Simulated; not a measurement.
The numbers below are computed, except where a source is named.
Si11+, 3 electrons, occupied as [He] 2s1 (the NIST ground configuration).

Code: a radial shooting solver on a logarithmic mesh with Libxc functionals. Model: scalar-relativistic Kohn-Sham, PBE, spin-polarised, spherical densities, point nucleus; open shells are filled with parallel spins first.

Energy parts (eV):
| part | energy |
|---|---|
| total | -5632.868 |
| kinetic | 5659.207 |
| electron-nucleus | -11665.282 |
| Hartree | 636.773 |
| exchange-correlation | -263.565 |

Orbitals (lengths in bohr, moments of r in powers of bohr; r(90%) holds 90 % of the orbital's charge):
| orbital | occ. | eigenvalue (eV) | r(90%) |
|---|---|---|---|
| 1s up | 1 | -2283.821 | 0.197 |
| 1s down | 1 | -2280.327 | 0.197 |
| 2s up | 1 | -504.6459 | 0.716 |
| 2p up | 0 | -479.4954 | 0.653 |
| 3s up | 0 | -210.1314 | 1.57 |
| 3d up | 0 | -199.5754 | 1.33 |

The highest occupied level is 2s up at -504.65 eV. Spin moment in Bohr magnetons: 1.

Run time: the run behind this took 0.09 s on one thread (processor not recorded).
